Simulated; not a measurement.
Ge(vinyl)F3 (C2H3F3Ge). Charge 0, multiplicity 1. Geometry relaxed at PBE0-D4/def2-SVP.

```xyz
9

Ge    1.090    0.547    0.226
C    -0.473   -0.048   -0.683
C    -1.379   -0.776   -0.025
H    -0.604    0.217   -1.737
H    -1.250   -1.043    1.029
H    -2.288   -1.135   -0.519
F     1.045    0.036    1.867
F     1.293    2.252    0.259
F     2.566   -0.049   -0.419
```

**Question.** Estimate the harmonic wavenumbers at RKS PBE0-D4/def2-SVP (unscaled). Is this a minimum?

**Answer.** 71, 131, 163, 229, 244, 270, 347, 537, 631, 739, 764, 765, 1004, 1018, 1026, 1262, 1412, 1686, 3159, 3209, 3263 cm⁻¹. Yes, no mode is imaginary beyond noise. Zero-point energy 131.2 kJ/mol. Run time 94 s (4 threads of Intel Xeon Platinum 8259CL on a shared host).
